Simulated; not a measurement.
A set of 12 reactions (redistribution), with CCSD(T)/CBS values in kJ/mol:

```tsv
reaction	ΔE
`C=C[Si](O)(O)O` + `C=CCS[SiH3]` → `C=C[Si](O)(O)C=C` + `OCS[SiH3]`	173.6
`CB(F)F` + `C=C[SiH](O)O` → `C=CB(F)F` + `C[SiH](O)O`	-8.1
`CO[SiH](S)Cl` + `[CH3][Zn][CH2]O` → `OC[SiH](S)Cl` + `C[O][Zn][CH3]`	28.2
`B[SiH2][SiH](N)F` + `N[SiH](F)OCF` → `N[Si@@H](F)O[Si@@H](N)F` + `B[SiH2]CF`	-162.6
`BOC(=C)[SiH3]` + `C[SiH2]N[SiH2]F` → `B[SiH2]N[SiH2]F` + `C=C([SiH3])OC`	253.5
`C[Si](N)(S)Cl` + `C[NH][GeH2][CH3]` → `C[Si](C)(N)S` + `C[NH][GeH2][Cl]`	8.2
`BC(B)(C)F` + `NC(S)O[SiH3]` → `BOC(N)S` + `BC(C)(F)[SiH3]`	-46.0
`C[SiH2][BH][ZnH]` + `CO[B]([AlH2])[SiH3]` → `C[SiH2][B]([AlH2])[SiH3]` + `CO[BH][ZnH]`	-36.0
`[F][InH][SiH3]` + `CC(C)[NH][GaH][F]` → `CC(C)[NH][InH][F]` + `[F][GaH][SiH3]`	45.7
`CB(F)F` + `F[SiH2]C[SiH3]` → `CB(F)[SiH2]F` + `FC[SiH3]`	321.5
`FC[SiH]1[SiH2][Se]1` + `CBCl` → `[SiH2]1[SiH2][Se]1` + `CB(Cl)CF`	-22.4
`[CH3][Sn]([Cl])([Cl])[Cl]` + `O[Si](O)(O)[O][GaH2]` → `O[Si](O)(O)[O][Sn]([Cl])([Cl])[Cl]` + `[CH3][GaH2]`	74.1
```

Computed with an electronic-structure code on PBE0-D4/def2-TZVP structures; ΔE is electronic, products minus reactants. CCSD(T)/CBS adds triple-zeta CCSD(T) − MP2 to the extrapolated MP2 energy (def2 sets, frozen cores). Functionals use def2-TZVPP. B3LYP here is the variant with VWN-RPA as its local correlation; programs differ in this. def2 core potentials past Kr. For Ga, Ge, In, Se, Sn outer-core shells are correlated without core-valence functions, which leaves a few kJ/mol of doubt a bond. Scalar relativity is left out up to krypton. One conformer a species, not always the lowest. Close contacts that the SMILES don't draw, and that count in the energies: Ga···O 2.20 Å in `O[Si](O)(O)[O][GaH2]`.

Give the mean, mean absolute and largest difference (level minus CCSD(T)/CBS, kJ/mol) for: PBE-D4, PBE0-D4, ωB97X-V, ωB97M-V, B2PLYP, PBE, r2SCAN, PBE0, B3LYP, HF/def2-TZVPP, SCS-MP2/def2-TZVPP, MP2/def2-QZVPP, HF/CBS(def2), CCSD/CBS(def2). (Estimate.)

The calculation gave: 
```csv
level,mean,mean absolute,largest
PBE-D4,-2.4,8.8,35.1
PBE0-D4,-0.4,5.9,22.4
ωB97X-V,-1.7,4.7,-13.3
ωB97M-V,0.1,2.2,-4.6
B2PLYP,-0.1,2.6,-4.7
PBE,-2.4,9.2,33.9
r2SCAN,0.2,4.5,13.6
PBE0,-0.4,6.4,21.4
B3LYP,-2.0,5.2,-18.0
HF/def2-TZVPP,-1.1,6.2,-19.1
SCS-MP2/def2-TZVPP,1.7,2.9,7.8
MP2/def2-QZVPP,3.5,5.1,16.9
HF/CBS(def2),-1.6,6.8,-22.6
CCSD/CBS(def2),-0.1,1.3,-5.3
```

The largest T1 diagnostic in the set is 0.016, for `[F][InH][SiH3]` (customary mark 0.02).

CCSD(T)/CBS is a level of theory with its own doubt, and the functionals carry their triple-zeta basis error, so these figures describe this set and don't rank the functionals.

Wall-clock times of runs on species here (7 to 15 atoms): PBE-D4/def2-TZVPP single point (47 runs), 1.1 to 13 s each on 2 to 5 threads, plus one NVIDIA H100 GPU for 5 of the runs; B97M-V/def2-TZVPP single point (27 runs), 3.1 to 33 s each on 2 to 5 threads, plus one NVIDIA H100 GPU for 2 of the runs; MP2/def2-QZVPP single point (43 runs), 4.2 to 51 s each on 2 to 5 threads, plus one NVIDIA H100 GPU for 7 of the runs; PBE0-D4/def2-TZVP vibrational analysis (26 runs), 33 s to 4.3 min each on 2 to 5 threads, plus one NVIDIA H100 GPU for 4 of the runs. They ran on various AMD EPYC, Arm Neoverse and Intel Xeon processors (where recorded). Some hosts and some GPUs were shared, and the program was a development build.
